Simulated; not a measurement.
Reactions of CH$_{4}$FNOZn, SMILES `[NH2][Zn][O]CF`.

Isolated molecules relaxed with PBE0-D4/def2-TZVP; ΔE leaves out vibrations. CCSD(T)/CBS is the MP2 limit (def2-TZVPP, def2-QZVPP) plus CCSD(T) − MP2 in def2-TZVPP, frozen cores. This one scheme is used for every species. Functionals use def2-TZVPP. Scalar relativity is left out up to krypton. One conformer a species, not always the lowest.

```tsv
reaction	CCSD(T)/CBS(def2) (kJ/mol)
`[NH2][Zn][O]CF` + H₂S → `FCS` + `[NH2][Zn][OH]`	12
`[NH2][Zn][O]CF` + H₂ → `C[O][Zn][NH2]` + H–F	-40
`[NH2][Zn][O]CF` + `O[SiH3]` → `[NH2][Zn][O][SiH3]` + `OCF`	-10
`[NH2][Zn][O]CF` + `CCCO` → `[NH2][Zn][OH]` + `CCCOCF`	?
`[NH2][Zn][O]CF` + `FCC(F)(F)F` → `[NH2][Zn][CH2]F` + `FCOC(F)(F)F`	?
`[NH2][Zn][O]CF` → `[CH]F` + `[NH2][Zn][OH]`	367
```

Problem. Fill in the missing values. (Best estimate.)

Solution. Computed: `[NH2][Zn][O]CF` + `CCCO` → `[NH2][Zn][OH]` + `CCCOCF`: +1.6 kJ/mol; `[NH2][Zn][O]CF` + `FCC(F)(F)F` → `[NH2][Zn][CH2]F` + `FCOC(F)(F)F`: +101.7 kJ/mol.

Largest T1 diagnostic: 0.018, for `[CH]F`.

Wall times of runs on species here: PBE0-D4/def2-TZVP vibrational analysis (15 runs), 0.15 s to 2.4 min each. They ran on 2 to 4 threads of various AMD EPYC and Arm Neoverse processors (where recorded), plus one NVIDIA H100 GPU for one of the runs. Some shared hosts and GPUs; development build.
